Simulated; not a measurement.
The numbers below are computed, except where a source is named.
Charge is removed step by step from the 6p down level of neutral polonium, starting from [Hg] 6p(up 3, down 1). Level of theory: scalar-relativistic Kohn-Sham, PBE, spin-polarised, spherical densities, point nucleus (a radial shooting solver on a logarithmic mesh with Libxc functionals).

| removed (e) | E - E(0) (eV) | eigenvalue (eV) | E minus straight line (eV) |
|---|---|---|---|
| 0 | 0.000 | -4.919 | 0.000 |
| 0.125 | 0.664 | -5.714 | -0.363 |
| 0.25 | 1.428 | -6.524 | -0.626 |
| 0.375 | 2.295 | -7.348 | -0.786 |
| 0.5 | 3.265 | -8.187 | -0.843 |
| 0.625 | 4.341 | -9.038 | -0.794 |
| 0.75 | 5.524 | -9.902 | -0.638 |
| 0.875 | 6.816 | -10.776 | -0.374 |
| 1 | 8.217 | -11.650 | 0.000 |

Removing the whole electron costs 8.217 eV by Delta-SCF, against 4.919 eV from minus the eigenvalue at the starting occupation. Slater's transition state (half an electron removed) gives 8.187 eV. Integrating minus the eigenvalue over the occupation (Janak's theorem) gives 8.221 eV. In this scalar-relativistic scheme the density is built from large components alone, so the theorem holds only approximately. The mean slope of the eigenvalue, de/dn, is 6.73 eV per electron. Ionisation energy of Po in the NIST Atomic Spectra Database: 8.418 eV (measured).

Beside tabulated values, note that scalar-relativistic runs lack spin-orbit coupling.

Time and hardware: 9 timed runs behind this needed 0.4 to 0.61 s of wall time each (median 0.45 s), on one thread (processor not recorded).
